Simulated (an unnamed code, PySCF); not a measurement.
C3H8Be, singlet, geometry from GFN2-xTB (such geometries of metal compounds can be far from the true shape), with bond 8-4 at 1.8 times its length. Base run: CASSCF(2,4)/STO-3G (PySCF).

The PySCF input:
```python
from pyscf import gto, scf, mcscf
import numpy

mol = gto.Mole()
mol.atom = '''
    Be   -0.096096    0.313385    1.676277
    H     0.110961    0.040548    2.908148
    C    -0.326430    0.409323   -0.012903
    C    -0.589390   -1.109787   -0.022043
    C     0.888083    0.702666   -0.901979
    H    -1.184836    0.874129   -0.507744
    H    -0.651111   -1.489250   -1.045078
    H     0.850223   -2.107222    0.870132
    H    -1.525088   -1.357784    0.478023
    H     1.076695    1.772681   -0.958812
    H     0.726990    0.332860   -1.918112
    H     1.786803    0.223984   -0.513590
'''
mol.basis = 'sto-3g'
mol.charge = 0
mol.spin = 0
mol.verbose = 3
mol.build()

mf = scf.RHF(mol)
mf.kernel()
mc = mcscf.CASSCF(mf, 4, 2)
mc.fix_spin_(ss=0.0)
mc.kernel()
occ = numpy.linalg.eigvalsh(mc.fcisolver.make_rdm1(mc.ci, mc.ncas, mc.nelecas))[::-1]
ss = mc.fcisolver.spin_square(mc.ci, mc.ncas, mc.nelecas)[0]
print('natural occupations', occ.round(4), ' <S^2>', round(ss, 4))
```

Programs used: unnamed code, PySCF; a row that names a program was run with it.

The base run was repeated with changes; each row names its change, and settings that it needs were set with it.

| change | ΔE vs base (mEh) | natural occupations | <S^2> of the state |
|---|---|---|---|
| base | 0.000 | 1.73 0.27 0.00 0.00 | 0.00 |
| start = MP2 natural orbitals | -0.034 | 1.73 0.27 0.00 0.00 | 0.00 |
| code = unnamed | -0.016 | - | - |
| correction = SC-NEVPT2 | -172.4 | 1.73 0.27 0.00 0.00 | 0.00 |
| active space = 6 electrons, 4 orbitals | -0.230 | 2.00 2.00 1.73 0.27 | 0.00 |
| state_average = 2 states | (withheld) | - | - |
| orbitals = fixed (CASCI); correction = SC-NEVPT2 | (withheld) | 1.83 0.17 0.00 0.00 | 0.00 |
| solver = newton | -0.034 | 1.73 0.27 0.00 0.00 | 0.00 |
| code = unnamed; correction = SC-NEVPT2, all electrons | (withheld) | - | - |
| conv_tol = 1e-5 | 0.000 | 1.73 0.27 0.00 0.00 | 0.00 |
| orbitals = fixed (CASCI) | 30.948 | 1.83 0.17 0.00 0.00 | 0.00 |

Problem. Complete the blanks.

Solution. 
- state_average = 2 states, ΔE vs base (mEh): 22.647
- orbitals = fixed (CASCI); correction = SC-NEVPT2, ΔE vs base (mEh): -168.3
- code = unnamed; correction = SC-NEVPT2, all electrons, ΔE vs base (mEh): -171.2

Active orbitals are taken around the Fermi level unless the row says otherwise; CASSCF can end in different local minima, and two programs can end on different orbitals. State-averaged rows give the lowest state.

The unnamed code warned in this series: the state or the total is in doubt.
